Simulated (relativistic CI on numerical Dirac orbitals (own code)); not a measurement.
## Level scheme of Bk43+

Computed by Dirac-Coulomb-Breit CI, KLI orbitals optimised for each configuration, a model potential for QED, unscaled Slater integrals (own radial code, finite nucleus).

Configurations in the expansion (outside the closed core [Ar] 3d10 4p6): 4s2 4d10 4f8, 4s2 4d9 4f9, 4s2 4d10 4f7 5s, 4s2 4d8 4f10, 4s2 4d10 4f6 5s2, 4s 4d10 4f9, 4s2 4d10 4f7 6s, 4d10 4f10, 4s2 4d10 4f7 7s, 4s 4d10 4f7 5s2. Levels of other configurations are missing.

The lowest level is 4s2 4d10 4f8 5G_6, with 33 % of that term; Hund's rules for 4s2 4d10 4f8 give 7F with J = 6, of which the calculation keeps J, while another term leads.

```tsv
No.	Configuration	Term	J	E (cm⁻¹)	%	Next component (%)	Lifetime (s)	jj configuration (%)
1	4s2 4d10 4f8	5G	6	0	33	23 7F		4f7/2^2 (84)
2	4s2 4d10 4f8	3F	4	13807	25	25 5D	2.66e+04	4f7/2^2 (88)
3	4s2 4d10 4f8	3P	2	54031	26	20 5D	4.79e+01	4f7/2^2 (80)
4	4s2 4d10 4f8	3P	0	101073	37	30 5D	1.13e+01	4f7/2^2 (56)
5	4s2 4d10 4f8	7F	5	101570	45	27 5G	2.59e-05	4f5/2^5 4f7/2^3 (84)
6	4s2 4d10 4f8	7F	6	113926	34	19 3K	1.86e-05	4f5/2^5 4f7/2^3 (76)
7	4s2 4d10 4f8	7F	3	115668	32	25 5D	2.10e-05	4f5/2^5 4f7/2^3 (86)
8	4s2 4d10 4f8	5D	1	138593	38	34 7F	2.79e-05	4f5/2^5 4f7/2^3 (80)
9	4s2 4d10 4f8	5D	4	142788	24	23 3H	1.96e-05	4f5/2^5 4f7/2^3 (83)
10	4s2 4d10 4f8	3M	10	152406	39	35 5L		4f5/2^5 4f7/2^3 (95)
11	4s2 4d10 4f8	3I	7	155574	27	22 3K	4.75e-05	4f5/2^5 4f7/2^3 (97)
12	4s2 4d10 4f8	3K	8	171706	33	20 5I	1.91e-02	4f5/2^5 4f7/2^3 (94)
13	4s2 4d10 4f8	3G	5	172042	18	16 5H	2.78e-05	4f5/2^5 4f7/2^3 (92)
14	4s2 4d10 4f8	3L	9	180412	26	25 5K	4.29e-03	4f5/2^5 4f7/2^3 (92)
15	4s2 4d10 4f8	3F	3	182312	19	19 3G	3.72e-05	4f5/2^5 4f7/2^3 (89)
16	4s2 4d10 4f8	3H	6	186750	28	18 3I	4.45e-04	4f5/2^5 4f7/2^3 (92)
17	4s2 4d10 4f8	3H	5	186893	23	22 3G	2.10e-05	4f5/2^5 4f7/2^3 (96)
18	4s2 4d10 4f8	3F	2	194282	38	28 5G	4.37e-05	4f5/2^5 4f7/2^3 (81)
19	4s2 4d10 4f8	3I	7	200680	30	21 3K	3.40e-04	4f5/2^5 4f7/2^3 (94)
20	4s2 4d10 4f8	5P	2	212376	18	16 7F	3.43e-05	4f5/2^5 4f7/2^3 (58)
21	4s2 4d10 4f8	7F	4	212957	24	23 5G	2.20e-05	4f5/2^5 4f7/2^3 (51)
22	4s2 4d10 4f8	5D	3	219685	30	16 3F	4.94e-05	4f5/2^5 4f7/2^3 (86)
23	4s2 4d10 4f8	5H	6	225073	22	21 3H	5.91e-05	4f5/2^5 4f7/2^3 (78)
24	4s2 4d10 4f8	3F	2	227916	17	17 3D	2.16e-05	4f5/2^5 4f7/2^3 (70)
25	4s2 4d10 4f8	3H	4	228335	34	19 1G	2.18e-04	4f5/2^5 4f7/2^3 (88)
26	4s2 4d10 4f8	7F	4	230529	27	22 5D	1.51e-05	4f5/2^4 4f7/2^4 (65)
27	4s2 4d10 4f8	3K	8	233341	34	22 5K	8.13e-04	4f5/2^5 4f7/2^3 (86)
28	4s2 4d10 4f8	3H	5	239860	25	19 3I	3.00e-05	4f5/2^5 4f7/2^3 (63)
29	4s2 4d10 4f8	7F	0	248154	40	31 3P	1.02e-05	4f5/2^4 4f7/2^4 (60)
30	4s2 4d10 4f8	3P	2	250487	43	23 7F	1.11e-05	4f5/2^4 4f7/2^4 (63)
31	4s2 4d10 4f8	3H	6	251071	22	20 7F	9.87e-06	4f5/2^4 4f7/2^4 (76)
32	4s2 4d10 4f8	5F	1	251184	30	27 3D	2.08e-05	4f5/2^5 4f7/2^3 (76)
33	4s2 4d10 4f8	3G	5	261612	27	23 7F	1.46e-05	4f5/2^4 4f7/2^4 (54)
34	4s2 4d10 4f8	3I	7	264244	28	20 5I	1.10e-04	4f5/2^5 4f7/2^3 (81)
35	4s2 4d10 4f8	1S	0	265620	34	32 3P	3.67e-05	4f5/2^5 4f7/2^3 (43)
36	4s2 4d10 4f8	5H	7	273657	40	28 5L	2.03e-05	4f5/2^4 4f7/2^4 (88)
37	4s2 4d10 4f8	3F	3	274919	34	17 1F	5.00e-05	4f5/2^5 4f7/2^3 (84)
38	4s2 4d10 4f8	5H	6	279019	24	24 3I	3.98e-05	4f5/2^5 4f7/2^3 (49)
39	4s2 4d10 4f8	5L	10	282058	40	28 3O	2.08e-05	4f5/2^4 4f7/2^4 (94)
40	4s2 4d10 4f8	5L	9	283559	51	21 3M	2.30e-05	4f5/2^4 4f7/2^4 (89)
41	4s2 4d10 4f8	5L	8	284490	44	22 3K	2.62e-05	4f5/2^4 4f7/2^4 (93)
42	4s2 4d10 4f8	5D	3	287260	17	15 3F	9.86e-06	4f5/2^4 4f7/2^4 (74)
43	4s2 4d10 4f8	3D	1	289759	70	9 5D	7.42e-05	4f5/2^5 4f7/2^3 (82)
44	4s2 4d10 4f8	5I	4	289865	23	22 5G	1.06e-05	4f5/2^4 4f7/2^4 (87)
45	4s2 4d10 4f8	3G	4	294006	24	16 3H	2.25e-05	4f5/2^4 4f7/2^4 (52)
46	4s2 4d10 4f8	5H	6	299147	30	17 5I	1.80e-05	4f5/2^4 4f7/2^4 (79)
47	4s2 4d10 4f8	5G	5	301392	20	19 5I	1.14e-05	4f5/2^4 4f7/2^4 (91)
48	4s2 4d10 4f8	3O	12	308019	67	33 1Q	6.88e+00	4f5/2^4 4f7/2^4 (99)
49	4s2 4d10 4f8	3N	11	308267	53	47 3O	8.46e-05	4f5/2^4 4f7/2^4 (100)
50	4s2 4d10 4f8	1L	8	312072	26	26 3M	1.77e-05	4f5/2^4 4f7/2^4 (95)
51	4s2 4d10 4f8	3F	2	312371	35	27 3D	9.02e-05	4f5/2^5 4f7/2^3 (64)
52	4s2 4d10 4f8	5H	3	313451	38	19 5G	1.63e-05	4f5/2^4 4f7/2^4 (87)
53	4s2 4d10 4f8	5K	9	314244	41	26 3N	1.73e-05	4f5/2^4 4f7/2^4 (97)
54	4s2 4d10 4f8	5G	6	315681	21	14 5K	1.52e-05	4f5/2^4 4f7/2^4 (93)
55	4s2 4d10 4f8	1G	4	315852	20	17 3F	2.27e-05	4f5/2^4 4f7/2^4 (52)
56	4s2 4d10 4f8	3G	3	318101	25	19 3F	4.30e-05	4f5/2^5 4f7/2^3 (48)
57	4s2 4d10 4f8	5I	7	318987	37	22 3K	2.19e-05	4f5/2^4 4f7/2^4 (91)
58	4s2 4d10 4f8	5G	2	319502	33	20 3P	1.30e-05	4f5/2^4 4f7/2^4 (81)
59	4s2 4d10 4f8	3G	4	320429	36	15 3H	3.21e-05	4f5/2^4 4f7/2^4 (53)
60	4s2 4d10 4f8	3H	5	322811	28	23 5I	1.95e-05	4f5/2^4 4f7/2^4 (71)
61	4s2 4d10 4f8	5P	1	324166	35	32 5D	1.33e-05	4f5/2^4 4f7/2^4 (83)
62	4s2 4d10 4f8	3H	5	329451	23	22 3I	2.66e-05	4f5/2^4 4f7/2^4 (68)
63	4s2 4d10 4f8	3M	10	330300	70	21 3N	1.14e-04	4f5/2^4 4f7/2^4 (99)
64	4s2 4d10 4f8	5P	3	333730	24	17 3D	2.24e-05	4f5/2^4 4f7/2^4 (70)
65	4s2 4d10 4f8	5H	4	334856	27	26 5G	1.05e-05	4f5/2^4 4f7/2^4 (87)
66	4s2 4d10 4f8	5H	7	337969	32	23 5K	2.14e-05	4f5/2^4 4f7/2^4 (94)
67	4s2 4d10 4f8	3P	1	338211	31	25 5D	1.24e-05	4f5/2^4 4f7/2^4 (69)
68	4s2 4d10 4f8	5F	2	339177	26	20 5D	1.41e-05	4f5/2^4 4f7/2^4 (85)
69	4s2 4d10 4f8	3K	8	342141	45	33 3L	5.13e-05	4f5/2^4 4f7/2^4 (98)
70	4s2 4d10 4f8	3H	6	343205	19	16 1I	2.22e-05	4f5/2^4 4f7/2^4 (87)
```

Energies count from the lowest computed level; lifetimes are radiative, by E1, M1, E2, M2 decay to levels of this space only; some are left blank where a channel outside the calculation adds to the decay or the decay crosses a small, uncertain gap. Filled j subshells are mostly left out of the jj labels.

The mean weight of the leading LS term, summed over parents, in these 70 levels is 32 %, and that of the leading jj configuration (from the same eigenvectors) 80 %, so jj coupling describes them better and the LS labels are nominal.

At this charge energies of transitions that change n are usually good to better than 1 %, and those within a shell (Δn = 0) to a few per cent.

LS names give the leading component of a level, which can be under half, so a name can repeat, a term be missing and a line seem to break the LS rules.

The calculation behind this needed 20 s of wall time on one thread (processor not recorded).
